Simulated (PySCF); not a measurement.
Species: C3H6BF.
SMILES: `C=C(F)BC`

Torsions of this conformer, `[CH2:1]=[C:2]([F:3])[BH:4][CH3:5]`: C1–C2–B4–C5 -179°.

The closed-shell ground state was solved at several levels (PySCF, density fitting, gas phase, non-relativistic). Geometry: GFN2-xTB, one conformer, isolated molecule.

```
              level  basis functions  HOMO (eV)  LUMO (eV)  gap (eV)  dipole (D)
CAM-B3LYP/def2-SVPD              151      -9.37      -0.88      8.49        1.28
        B3LYP/pcJ-1              195      -7.71      -2.16      5.55        1.21
```

Task: Estimate the row for PBE0/pcSseg-1, a basis of 115 functions; the other rows only guide the guess.

Result: HOMO -7.95 eV, LUMO -1.97 eV, gap 5.98 eV, dipole 1.20 D.

Task: Over all these levels, which gives the widest orbital gap and which the narrowest?

Result: CAM-B3LYP/def2-SVPD (range-separated hybrid) has the widest, 8.49 eV, and B3LYP/pcJ-1 (global hybrid, 20 % exact exchange) the narrowest, 5.55 eV. Functional and basis both differ between the two, so the spread mixes both effects.

Task: How far do the dipole and the HOMO energy spread over the levels?

Result: The dipole runs from 1.20 to 1.28 D (mean 1.23 D) and the HOMO from -9.37 to -7.71 eV.

Wall times with 11 atoms in the input: PBE0/pcSseg-1 NMR shielding, 15 s; TDDFT CAM-B3LYP/def2-SVPD, 32 s; B3LYP/pcJ-1 indirect spin-spin coupling, 36 s. They ran on one thread of Arm Neoverse N1. Each time covers all that its run computed. The hosts were shared with other jobs, which can slow a run.
